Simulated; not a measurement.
Results of a calculation; reference values are marked as such.
Task: Ionisation of the uranium ion U+, [Rn] 5f3 7s2, to U2+, [Rn] 5f4, under several functionals. Dirac Kohn-Sham, spin-unpolarised, spherical densities, finite nucleus; open shells fill j = l - 1/2 first; a radial shooting solver on a logarithmic mesh with Libxc functionals. Known Delta-SCF values: Wu-Cohen GGA 11.809 eV; OLYP 11.222 eV; HCTH/407 11.487 eV. What does LDA (Slater exchange, VWN5 correlation) give, and what is its highest occupied eigenvalue?

Result: 12.212 eV by Delta-SCF; the 7s1/2 eigenvalue is -10.109 eV. NIST: 11.6 eV (measured).

Beside tabulated values, note that spin-unpolarised runs miss the spin-polarisation part of the exchange energy of open shells.

Run times: 14 timed runs behind this took 0.2 to 0.26 s of wall time each (median 0.23 s), on one thread (processor not recorded).
